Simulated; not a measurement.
Reactions of ClH₆NO₂Si₂, SMILES `O[SiH2]N[SiH](O)Cl`.

Calculated with an electronic-structure code (gas phase, PBE0-D4/def2-TZVP geometries, no zero-point term in ΔE). CBS: MP2 limit from def2 TZ/QZ plus the TZ coupled-cluster correction, frozen cores. This one scheme is used for every species. DFT in def2-TZVPP. Open shells (•) are unrestricted, without spin–orbit coupling. For Ge outer-core shells are correlated without core-valence functions, which leaves a few kJ/mol of doubt a bond. Scalar relativity is left out up to krypton. One conformer a species, not always the lowest.

| reaction | B2PLYP (kcal/mol) | ωB97M-V (kcal/mol) | HF/CBS(def2) (kcal/mol) | MP2/CBS(def2) (kcal/mol) | CCSD(T)/CBS(def2) (kcal/mol) |
| --- | --- | --- | --- | --- | --- |
| `O[SiH2]N[SiH](O)Cl` → `N[SiH](O)Cl` + `O[SiH]` | 59.0 | 59.8 | 60.0 | 65.7 | 61.5 |
| `O[SiH2]N[SiH](O)Cl` + `CO[SiH2]N` → `N[SiH](O)Cl` + `CO[SiH2]N[SiH2]O` | -0.2 | -0.4 | 0.1 | -0.5 | -0.5 |
| `O[SiH2]N[SiH](O)Cl` + `C[NH][GeH3]` → `C[N]([GeH3])[SiH2]O` + `N[SiH](O)Cl` | -1.3 | -1.1 | -0.2 | -2.0 | -1.5 |
| `O[SiH2]N[SiH](O)Cl` + H₂O → `O[SiH2]N[SiH](O)O` + HCl | -3.7 | -2.9 | -4.1 | -1.3 | -2.4 |
| `O[SiH2]N[SiH](O)Cl` → `[NH][SiH](O)Cl`• + `O[SiH2]`• | 116.7 | 122.5 | 91.4 | 129.9 | 123.1 |
| `O[SiH2]N[SiH](O)Cl` + CH₄ → `C[SiH](O)N[SiH2]O` + HCl | 26.4 | 25.9 | 28.1 | 27.1 | 25.8 |

Largest T1 diagnostic: 0.016, for `O[SiH]`.

Wall-clock times of runs on species here (2 to 15 atoms): PBE0-D4/def2-TZVPP single point (14 runs), 0.2 to 8.5 s each on 2 to 4 threads, plus one NVIDIA H100 GPU for 5 of the runs; PBE0-D4/def2-TZVP relaxation (14 runs), 0.65 to 80 s each on 2 to 4 threads, plus one NVIDIA H100 GPU for 6 of the runs. They ran on AMD EPYC 7R13 or Arm Neoverse V2 (where recorded). Some hosts and some GPUs were shared, so the times are rough. The program was a development build.
